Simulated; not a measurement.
Reactions of `[CH3][Zn][Se]C(F)(F)F`.

Gas-phase electronic energies from the program, PBE0-D4/def2-TZVP geometries. CCSD(T)/CBS is the MP2 limit (def2-TZVPP, def2-QZVPP) plus CCSD(T) − MP2 in def2-TZVPP, frozen cores. Functionals use def2-TZVPP. For Br, Se outer-core shells are correlated without core-valence functions, which leaves a few kJ/mol of doubt a bond. Scalar relativity is left out up to krypton. Each species was taken in one conformer, which may not be the lowest.

| reaction | B2PLYP (kJ/mol) | HF/CBS(def2) (kJ/mol) | ωB97X-V (kJ/mol) | ωB97M-V (kJ/mol) | CCSD(T)/CBS(def2) (kJ/mol) |
| --- | --- | --- | --- | --- | --- |
| `[CH3][Zn][Se]C(F)(F)F` + `O[B-]1(O)OC(C(F)(F)F)=CC(C(F)(F)F)=[O+]1` → `[CH3][Zn-]1[O]C(C(F)(F)F)=CC(C(F)(F)F)=[O+]1` + `OB(O)[Se]C(F)(F)F` | 5 | -5 | 9 | 14 | 6 |
| `[CH3][Zn][Se]C(F)(F)F` + `OB(O)F` → `OB(O)[Se]C(F)(F)F` + `[CH3][Zn][F]` | 116 | 144 | 112 | 119 | 116 |
| `[CH3][Zn][Se]C(F)(F)F` + trimethylsilanol → `[CH3][Zn][O][Si](C)(C)C` + `FC(F)(F)[SeH]` | 46 | 53 | 49 | 54 | 50 |
| `[CH3][Zn][Se]C(F)(F)F` + `CCCl` → `[CH3][Zn][CH2]Cl` + `C[Se]C(F)(F)F` | 141 | 166 | 142 | 142 | 145 |
| `[CH3][Zn][Se]C(F)(F)F` + `CC(C)Cc1ccccc1` → `[CH3][Zn][Se]C(C)C` + `FC(F)(F)Cc1ccccc1` | -32 | -38 | -28 | -28 | -34 |
| `[CH3][Zn][Se]C(F)(F)F` + `CC=N` → `[CH3][Zn][CH]=N` + `C[Se]C(F)(F)F` | 161 | 188 | 163 | 164 | 166 |
| `[CH3][Zn][Se]C(F)(F)F` + ethanol → `C[Se]C(F)(F)F` + `[CH3][Zn][CH2]O` | 167 | 201 | 170 | 169 | 173 |
| `[CH3][Zn][Se]C(F)(F)F` + HBr → `FC(F)(F)[SeH]` + `[CH3][Zn][Br]` | -43 | -58 | -42 | -39 | -39 |

Largest T1 diagnostic: 0.016, for `[CH3][Zn][F]`.

Wall-clock times of runs on species here (2 to 24 atoms): PBE0-D4/def2-TZVPP single point (21 runs), 0.5 to 14 s each on 2 to 11 threads, plus one NVIDIA H100 GPU for 7 of the runs; PBE0-D4/def2-TZVP vibrational analysis (11 runs), 3.5 s to 3.2 min each on 2 to 4 threads, plus one NVIDIA H100 GPU for 2 of the runs. They ran on various AMD EPYC, Arm Neoverse and Intel Xeon processors (where recorded). Some hosts and some GPUs were shared, so the times are rough. The program was a development build.
